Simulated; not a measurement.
All-electron atom: Pa+ in [Rn] 5f4 (not the ground configuration).

Calculated with a radial shooting solver on a logarithmic mesh with Libxc functionals: Dirac Kohn-Sham, PBEsol, spin-unpolarised, spherical densities, finite nucleus; open shells fill j = l - 1/2 first; Fermi nuclear charge, rms radius 5.6995 fm.

Energy parts (hartree):
| part | energy |
|---|---|
| total | -27279.2965 |
| kinetic | 33166.9453 |
| electron-nucleus | -70191.5038 |
| Hartree | 10207.5963 |
| exchange-correlation | -462.3342 |

Orbitals (lengths in bohr, moments of r in powers of bohr; r(max) is where P^2 peaks):
| orbital | occ. | eigenvalue (hartree) | r(max) | <r^2> |
|---|---|---|---|---|
| 1s1/2 | 2 | -4137.664 | 0.008293 | 0.0002704 |
| 2s1/2 | 2 | -769.5731 | 0.04940 | 0.003990 |
| 2p1/2 | 2 | -742.5940 | 0.03533 | 0.002752 |
| 2p3/2 | 4 | -609.4449 | 0.04413 | 0.003918 |
| 3s1/2 | 2 | -193.4412 | 0.1393 | 0.02580 |
| 3p1/2 | 2 | -181.0063 | 0.1290 | 0.02318 |
| 3p3/2 | 4 | -150.4224 | 0.1465 | 0.02932 |
| 3d3/2 | 4 | -130.3545 | 0.1128 | 0.02203 |
| 3d5/2 | 6 | -124.1089 | 0.1174 | 0.02367 |
| 4s1/2 | 2 | -48.83370 | 0.3104 | 0.1201 |
| 4p1/2 | 2 | -43.21980 | 0.3063 | 0.1198 |
| 4p3/2 | 4 | -35.28929 | 0.3405 | 0.1477 |
| 4d3/2 | 4 | -26.24391 | 0.3284 | 0.1477 |
| 4d5/2 | 6 | -24.78027 | 0.3383 | 0.1567 |
| 4f5/2 | 6 | -12.89891 | 0.2886 | 0.1519 |
| 4f7/2 | 8 | -12.52166 | 0.2930 | 0.1564 |
| 5s1/2 | 2 | -10.68916 | 0.6476 | 0.5222 |
| 5p1/2 | 2 | -8.52627 | 0.6671 | 0.5698 |
| 5p3/2 | 4 | -6.68123 | 0.7394 | 0.7049 |
| 5d3/2 | 4 | -3.51003 | 0.8038 | 0.9123 |
| 5d5/2 | 6 | -3.23998 | 0.8280 | 0.9734 |
| 5f5/2 | 4 | -0.12356 | 1.142 | 5.724 |
| 5f7/2 | 0 | -0.10454 | 1.172 | 7.402 |
| 6s1/2 | 2 | -1.68780 | 1.399 | 2.656 |
| 6p1/2 | 2 | -1.09063 | 1.540 | 3.429 |
| 6p3/2 | 4 | -0.81518 | 1.750 | 4.532 |

The highest occupied level is 5f5/2 at -3.362 eV. The density falls to 0.001 e/bohr^3 at r = 4.30 bohr.

Timing: the calculation behind this took 0.31 s on one thread (processor not recorded).
